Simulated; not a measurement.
The program was given this input:
Input:
```yaml
crystal:
  periodic: [false, false, false]
  atoms:
    - {symbol: Si, position_ang: [-1.20698753, -0.73089849, 0.11454845]}
    - {symbol: Cl, position_ang: [-2.41712572, 0.86332517, 0.01184486]}
    - {symbol: I, position_ang: [1.14599811, -0.02746146, -0.04131496]}
    - {symbol: H, position_ang: [-1.32806279, -1.38094698, 1.40422545]}
    - {symbol: H, position_ang: [-1.42087434, -1.60754483, -1.01957352]}
basis:
  gaussian:
    orbitals: def2-SV_P_.json
hamiltonian:
  xc: pbe
```
The basis file holds def2-SV(P) in the JSON format of the Basis Set Exchange.

Task: Give the number of basis functions at the level the program with PBE/def2-SV(P).

Result: 66

Task: Give the total energy at the level PBE/def2-SV(P).

Result: -1048.0723 Eh
